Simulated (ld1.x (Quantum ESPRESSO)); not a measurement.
# Logarithmic derivatives: No, TM

ld1.x (Quantum ESPRESSO) 7.5 input, shortened:

```
&input
   title='No', zed=102., rel=2, dft='PBE', iswitch=3,
   config='[Rn] 5f13 6d1 7s2 7p0', rel_dist='average'
 /
 &inputp
   pseudotype=2, tm=.true., lloc=0,
   nlcc=.true.
 /
4
6P  2  1   6.00   0.00  1.55  1.55  0.0
6D  3  2   1.00   0.00  2.10  2.10  0.0
5F  4  3  13.00   0.00  1.40  1.40  0.0
6S  1  0   2.00   0.00  1.45  1.45  0.0
 &test
   configts(1)='5f13 6s2 6p6 6d1 7s2 7p0'
 /
```

Open shells are filled in proportion to 2j + 1 (rel_dist='average').

Occupied shells without a wave of their own: 7s. They enter only through the test configuration that unscreens the potential, and ld1.x also counts them in the model core charge.

The phase is arctan(r·u′/u) with u = r·R(r), unwrapped; energies in Ry, scanned from -7 to 5 Ry. A pole is an energy at which the radial function vanishes at the test radius. The pseudo phase is shifted by a multiple of π to meet the all-electron one at the reference energy, and phase errors are pseudo minus all-electron; the curves can meet again beyond the range given. Levels narrower than the energy grid can be missing from the lists of poles.

| channel | radius (bohr) | reference energy (Ry) | poles, all-electron | poles, pseudo | unbroken range about the reference energy with phases within 0.05 rad | phase error 1 Ry above the reference energy (rad) |
| --- | --- | --- | --- | --- | --- | --- |
| s | 2.30 | -5.01 | -4.84 | -4.84, 4.67 | below -0.3 | -0.001 |
| p1/2 | 2.30 | -3.15 | -2.79 | -2.79 | below 1.5 | -0.000 |
| p3/2 | 2.30 | -1.87 | -1.03 | -1.04 | below 2.3 | -0.001 |
| d3/2 | 2.30 | -0.13 | 2.04 | 2.00 | below 4.5 | -0.002 |
| d5/2 | 2.30 | -0.09 | 2.37 | 2.30 | below 4.6 | -0.003 |
| f5/2 | 2.30 | -0.89 | -0.77 | -0.77 | below 2.7 | +0.001 |
| f7/2 | 2.30 | -0.71 | -0.57 | -0.57 | below 2.8 | +0.001 |

A Bessel basis up to 400 Ry misses an occupied level by 1.05 Ry, so cutoffs and ghosts were not judged. ld1.x takes every shell without a wave as core, so the model core holds the 7s electrons as well and exchange and correlation see them twice. This cancels in the reference configuration, but the file is broken for other ones, and its errors say nothing about a proper core correction.

Phases in the d5/2 channel:

```json
{"E (Ry)": "-7.00", "all-electron": "1.400", "pseudo": "1.399"}
{"E (Ry)": "-6.74", "all-electron": "1.396", "pseudo": "1.395"}
{"E (Ry)": "-6.48", "all-electron": "1.392", "pseudo": "1.392"}
{"E (Ry)": "-6.22", "all-electron": "1.388", "pseudo": "1.387"}
{"E (Ry)": "-5.96", "all-electron": "1.383", "pseudo": "1.383"}
{"E (Ry)": "-5.70", "all-electron": "1.379", "pseudo": "1.378"}
{"E (Ry)": "-5.44", "all-electron": "1.373", "pseudo": "1.373"}
{"E (Ry)": "-5.18", "all-electron": "1.368", "pseudo": "1.367"}
{"E (Ry)": "-4.92", "all-electron": "1.362", "pseudo": "1.361"}
{"E (Ry)": "-4.66", "all-electron": "1.355", "pseudo": "1.355"}
{"E (Ry)": "-4.40", "all-electron": "1.348", "pseudo": "1.347"}
{"E (Ry)": "-4.14", "all-electron": "1.340", "pseudo": "1.339"}
{"E (Ry)": "-3.88", "all-electron": "1.330", "pseudo": "1.330"}
{"E (Ry)": "-3.62", "all-electron": "1.320", "pseudo": "1.319"}
{"E (Ry)": "-3.36", "all-electron": "1.308", "pseudo": "1.308"}
{"E (Ry)": "-3.10", "all-electron": "1.295", "pseudo": "1.294"}
{"E (Ry)": "-2.84", "all-electron": "1.279", "pseudo": "1.278"}
{"E (Ry)": "-2.58", "all-electron": "1.261", "pseudo": "1.260"}
{"E (Ry)": "-2.32", "all-electron": "1.238", "pseudo": "1.237"}
{"E (Ry)": "-2.06", "all-electron": "1.211", "pseudo": "1.210"}
{"E (Ry)": "-1.80", "all-electron": "1.177", "pseudo": "1.175"}
{"E (Ry)": "-1.54", "all-electron": "1.132", "pseudo": "1.130"}
{"E (Ry)": "-1.28", "all-electron": "1.071", "pseudo": "1.069"}
{"E (Ry)": "-1.02", "all-electron": "0.983", "pseudo": "0.982"}
{"E (Ry)": "-0.76", "all-electron": "0.850", "pseudo": "0.848"}
{"E (Ry)": "-0.50", "all-electron": "0.629", "pseudo": "0.628"}
{"E (Ry)": "-0.24", "all-electron": "0.255", "pseudo": "0.255"}
{"E (Ry)": "0.02", "all-electron": "-0.276", "pseudo": "-0.276"}
{"E (Ry)": "0.28", "all-electron": "-0.750", "pseudo": "-0.751"}
{"E (Ry)": "0.54", "all-electron": "-1.046", "pseudo": "-1.048"}
{"E (Ry)": "0.80", "all-electron": "-1.221", "pseudo": "-1.224"}
{"E (Ry)": "1.06", "all-electron": "-1.332", "pseudo": "-1.336"}
{"E (Ry)": "1.32", "all-electron": "-1.408", "pseudo": "-1.412"}
{"E (Ry)": "1.58", "all-electron": "-1.463", "pseudo": "-1.468"}
{"E (Ry)": "1.84", "all-electron": "-1.506", "pseudo": "-1.512"}
{"E (Ry)": "2.10", "all-electron": "-1.540", "pseudo": "-1.547"}
{"E (Ry)": "2.36", "all-electron": "-1.569", "pseudo": "-1.578"}
{"E (Ry)": "2.62", "all-electron": "-1.595", "pseudo": "-1.605"}
{"E (Ry)": "2.88", "all-electron": "-1.618", "pseudo": "-1.629"}
{"E (Ry)": "3.14", "all-electron": "-1.639", "pseudo": "-1.653"}
{"E (Ry)": "3.40", "all-electron": "-1.660", "pseudo": "-1.677"}
{"E (Ry)": "3.66", "all-electron": "-1.681", "pseudo": "-1.701"}
{"E (Ry)": "3.92", "all-electron": "-1.701", "pseudo": "-1.727"}
{"E (Ry)": "4.18", "all-electron": "-1.723", "pseudo": "-1.756"}
{"E (Ry)": "4.44", "all-electron": "-1.747", "pseudo": "-1.788"}
{"E (Ry)": "4.70", "all-electron": "-1.773", "pseudo": "-1.828"}
{"E (Ry)": "4.96", "all-electron": "-1.802", "pseudo": "-1.877"}
```

The calculation behind this took 3.5 s (wall time) on one thread (processor not recorded).
